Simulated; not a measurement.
Reactions of CH6B2O2 (`BOC(B)O`).

Isolated molecules relaxed with PBE0-D4/def2-TZVP; ΔE leaves out vibrations. CCSD(T)/CBS adds triple-zeta CCSD(T) − MP2 to the extrapolated MP2 energy (def2 sets, frozen cores). For As outer-core shells are correlated without core-valence functions, which leaves a few kJ/mol of doubt a bond. Scalar relativity is left out up to krypton. One conformer a species, not always the lowest. Close contacts that the SMILES don't draw, and that count in the energies: B···O 1.72 Å in `BOC(B)O`; H···B 1.36 Å in `B[As](C)[SiH3]`; O···B 1.66 Å in `BC(O)O`.

**Question.** Order these by ΔE at CCSD(T)/CBS, lowest first. (Estimate.)
A. `BOC(B)O` + `C[AsH][SiH3]` → `B[As](C)[SiH3]` + `BC(O)O`
B. `BOC(B)O` + `OC(F)Cl` → `BOC(F)Cl` + `BC(O)O`
C. `BOC(B)O` + `[OH][Al]([OH])[F]` → `B[O][Al]([OH])[F]` + `BOCO`

**Answer.** C (-1.72 eV), B (-0.04 eV), A (+0.79 eV).

Largest T1 diagnostic: 0.014, for `BOC(B)O`.

Wall times of runs on species here: PBE0-D4/def2-TZVP vibrational analysis (8 runs), 47 s to 2.7 min each. They ran on 2 to 4 threads of various Arm Neoverse and Intel Xeon processors (where recorded). Some shared hosts; development build.
